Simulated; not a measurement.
Results of a calculation; reference values are marked as such.
Question: The neptunium ion Np57+, [Kr]. Level of theory: non-relativistic Kohn-Sham, exchange-only B88, spin-polarised, spherical densities, point nucleus (a radial shooting solver on a logarithmic mesh with Libxc functionals). Every spin shell is full or empty, so the densities are truly spherical. Functionals are evaluated on that one density, not self-consistently. Rank these orbital-free kinetic functionals by their error against the exact value of the orbitals, and give that value: Thomas-Fermi, von Weizsacker, TF + vW, TF + vW/9, TF + vW/5, LC94, APBEK, revAPBEK, Perdew 92, Thakkar, Pearson, LKT, PG1, DePristo-Kress, Ernzerhof.

Answer: Exact: 23777.9 hartree. From best to worst, with 100 (|E| - |E exact|)/|E exact| (equal figures are ties): APBEK -0.05, LC94 -0.08, revAPBEK +0.11, DePristo-Kress -0.26, Ernzerhof -0.53, Perdew 92 -0.79, TF + vW/9 -0.79, Thakkar -0.81, Pearson -1.00, TF + vW/5 +2.57, Thomas-Fermi -4.99, PG1 +13.37, LKT +17.09, TF + vW +32.82, von Weizsacker -62.19.

Cost: the run behind this needed 0.23 s (wall time) on one thread (processor not recorded).
